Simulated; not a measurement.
Geometry (Å), basis def2-QZVPPD:
```xyz
1

Ir     0.00000     0.00000     0.00000
```

Output of a run of the program:

```
Functional definition: HF
integrals: 0.12 GiB planned
583 factors; integrals over basis functions are off by at most 2.3e-4 eV
mean field: 0.16 GiB planned
mean field evaluation 1: about -2806.8565 eV, gradient 1.9e1 eV
mean field evaluation 2: about -2806.8657 eV, gradient 1.9e1 eV
mean field evaluation 4: about -2807.8082 eV, gradient 1.3e0 eV
mean field evaluation 8: about -2807.8946 eV, gradient 2.9e-1 eV
mean field evaluation 16: about -2806.6512 eV, gradient 1.9e1 eV
mean field evaluation 32: about -2807.8966 eV, gradient 2.4e-2 eV
mean field evaluation 64: about -2807.8966 eV, gradient 1.4e-5 eV
mean field evaluation 96: about -2807.8856 eV, gradient 7.5e-1 eV
mean field evaluation 128: about -2807.8907 eV, gradient 4.4e-1 eV
mean field evaluation 160: about -2806.6552 eV, gradient 1.4e1 eV
mean field evaluation 192: about -2805.9181 eV, gradient 3.7e0 eV
mean field evaluation 224: about -2807.5882 eV, gradient 3.3e-7 eV
mean field evaluation 256: about -2807.5667 eV, gradient 1.7e0 eV
mean field evaluation 288: about -2806.7083 eV, gradient 4.3e-1 eV
mean field evaluation 320: about -2807.8691 eV, gradient 4.0e-1 eV
mean field evaluation 352: about -2807.5881 eV, gradient 4.6e-2 eV
mean field evaluation 384: about -2807.8964 eV, gradient 1.2e-1 eV
mean field evaluation 416: about -2806.7102 eV, gradient 1.9e-4 eV
mean field evaluation 448: about -2805.4257 eV, gradient 3.4e-2 eV
mean field evaluation 480: about -2805.4167 eV, gradient 1.6e0 eV
mean field evaluation 512: about -2805.4283 eV, gradient 2.8e-2 eV
mean field evaluation 544: about -2807.8966 eV, gradient 3.4e-2 eV
mean field evaluation 576: about -2805.4247 eV, gradient 3.4e-1 eV
mean field -2807.89662302 eV, -103.1882976353 hartree, gradient 1.5e-6 eV, S^2 6.004579; 19 other end points of the search recorded, 0 dependent functions left out
determinant -2807.89662302 eV, -103.1882976353 hartree, with singles and doubles -2813.02643997 eV, -103.3768149311 hartree
determinant -2807.58816402 eV, -103.1769619760 hartree, with singles and doubles -2812.81427438 eV, -103.3690179896 hartree
determinant -2806.71023887 eV, -103.1446988218 hartree, with singles and doubles -2812.11258636 eV, -103.3432314305 hartree
determinant -2805.42827722 eV, -103.0975876003 hartree, with singles and doubles -2810.72916028 eV, -103.2923914595 hartree
determinant -2805.42572105 eV, -103.0974936626 hartree, with singles and doubles -2810.72544418 eV, -103.2922548956 hartree
determinant -2807.89662302 eV, -103.1882976353 hartree, with singles and doubles -2812.95842578 eV, -103.3743154558 hartree
determinant -2807.58816402 eV, -103.1769619760 hartree, with singles and doubles -2812.75546540 eV, -103.3668567993 hartree
4 core orbitals not correlated
reference -2807.89662302 eV, -103.1882976353 hartree; 6, 2 occupied and 78, 82 virtual orbitals, 583 factors
second order -5.05473765 eV of doubles, -0.00000000 eV of singles
coupled cluster: 0.34 GiB planned
cycle   1  -5.06180222 eV  change    5.4e-7 eV  update   3.9e-6
perturbative correction -0.17280133 eV, -0.0063503318 hartree
Total energy: -2813.13122657 eV, -103.3806657677 hartree
```

Q: Write an input that produces this run.

A: One answer among several that fit: 
Input:
```yaml
crystal:
  periodic: [false, false, false]
  atoms:
    - {symbol: Ir, position_ang: [0.00000000, 0.00000000, 0.00000000]}
basis:
  gaussian:
    orbitals: def2-QZVPPD.json
total_charge: 1
magnetization: {spin_polarized: true, initial_magnetization: 4}
correlation: {method: ccsd_t, electrons: outside_noble_gas}
scf: {lower_state_search: full}
```
A basis named .json is the Basis Set Exchange file of that set.
